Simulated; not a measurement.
Results of a calculation; reference values are marked as such.
Minus the highest occupied eigenvalue as an estimate of the ionisation energy, V20+ to V22+. The LB94 potential has the -1/r tail that LDA and GGA lack but no energy functional. Code: a radial shooting solver on a logarithmic mesh with Libxc functionals. Model: scalar-relativistic Kohn-Sham, LB94 model potential, spin-polarised, spherical densities, finite nucleus; open shells are filled with parallel spins first; Fermi nuclear charge, rms radius 3.6002 fm.

species  configuration   HOMO  -e(HOMO) (eV)  <r> (bohr)  IE, NIST (eV)    kind
V20+          [He] 2s1  2s up         1566.3       0.274         1569.7  theory
V21+              [He]     1s         6808.1      0.0658         6851.3  theory
V22+               1s1  1s up         7195.3      0.0647         7246.1  theory

Reference values: NIST Atomic Spectra Database (exp. = measured, semi-emp. = semi-empirical, theory = theoretical value adopted there).

Run times: 3 timed runs behind this took 0.02 to 0.05 s of wall time each, on one thread (processor not recorded).
